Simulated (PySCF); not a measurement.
## Computed vibrations of [Ac(H2O)7]3+

[Ac(H2O)7]3+ (singlet). PySCF 2.14.0, RKS BP86, Ac Stuttgart RSC 1997 with ECP60, O def2-SVP, H def2-SVP; non-relativistic Hamiltonian with scalar-relativistic core potentials where named; density fitting; no spin-orbit coupling. Central differences of gradients.

```xyz
22

Ac    0.0001    0.0000    0.0000
O    -0.0013    0.0000    2.6229
H     0.7685    0.0000    3.2403
H    -0.7721    0.0000    3.2389
O    -0.0013    0.0000   -2.6229
H     0.7685    0.0000   -3.2403
H    -0.7721    0.0000   -3.2389
O     2.6591    0.0000    0.0000
H     3.2748    0.0000    0.7680
H     3.2748    0.0000   -0.7680
O     0.8155    2.5155    0.0000
H     0.9903    3.1013    0.7715
H     0.9903    3.1013   -0.7715
O    -2.1447    1.5622    0.0000
H    -2.6249    1.9449    0.7695
H    -2.6249    1.9449   -0.7695
O    -2.1447   -1.5622    0.0000
H    -2.6249   -1.9449    0.7695
H    -2.6249   -1.9449   -0.7695
O     0.8155   -2.5155    0.0000
H     0.9903   -3.1013    0.7715
H     0.9903   -3.1013   -0.7715
```

Run from Python with OMP_NUM_THREADS=4. Where DIIS fails, smearing, a level shift and second-order steps follow.
It took 19 min on 4 threads of Arm Neoverse V1, on a shared host.

Question: What are the harmonic wavenumbers and infrared intensities?

Answer: Modes are labelled in C2v; negative numbers are unstable modes, those under 60 cm⁻¹ near the noise; a finer grid moves soft modes by up to 10 cm⁻¹.
```csv
cm⁻¹,km/mol,symmetry
-338,–,a2
-306,–,a2
-267,–,b1
-181,–,a2
-159,–,b1
-51,–,b1
-48,–,a2
-14,–,b2
48,1.9,a1
56,2.2,b2
63,7.5,b1
67,0.0,a2
79,0.4,b1
91,0.0,a2
104,3.2,a1
104,3.3,b2
155,0.0,a1
156,0.0,b2
234,0.1,a1
237,0.0,b2
252,0.5,a1
257,0.4,b2
264,0.0,a1
266,6.3,b1
294,0.0,a1
362,0.0,b2
429,462.9,a1
432,398.5,b2
443,0.0,b1
456,0.2,b1
459,0.0,a2
468,0.0,a2
496,1.8,a1
498,1.9,b2
500,440.4,a1
512,335.6,b1
530,0.1,b1
547,857.5,b2
551,0.0,a2
1622,13.9,a1
1622,98.2,b2
1625,1.9,a1
1629,141.9,b2
1630,210.3,b1
1633,205.1,a1
1644,3.4,a1
3583,462.1,b1
3585,0.0,a1
3607,15.5,b2
3607,9.5,a1
3610,526.7,b2
3611,419.2,a1
3620,0.1,a1
3635,0.0,b1
3636,517.9,a1
3665,59.7,b1
3666,0.0,a2
3667,28.2,b1
3668,0.0,a2
3669,949.1,b1
```

Question: Is this a minimum?

Answer: No: 7 unstable (and 1 more above −25 cm⁻¹, within the noise); the lowest moves the atoms so:
```
Ac   0.00  0.00  0.00
O    0.00  0.00  0.00
H    0.00  0.02  0.00
H    0.00 -0.01  0.00
O    0.00  0.00  0.00
H    0.00 -0.02  0.00
H    0.00  0.01  0.00
O    0.00  0.00  0.00
H    0.00 -0.46  0.00
H    0.00  0.46  0.00
O    0.00  0.00  0.00
H    0.23 -0.08  0.00
H   -0.23  0.08  0.00
O    0.00  0.00  0.00
H    0.18  0.23  0.00
H   -0.18 -0.23  0.00
O    0.00  0.00  0.00
H   -0.18  0.23  0.00
H    0.18 -0.23  0.00
O    0.00  0.00  0.00
H   -0.23 -0.08  0.00
H    0.23  0.08  0.00
```
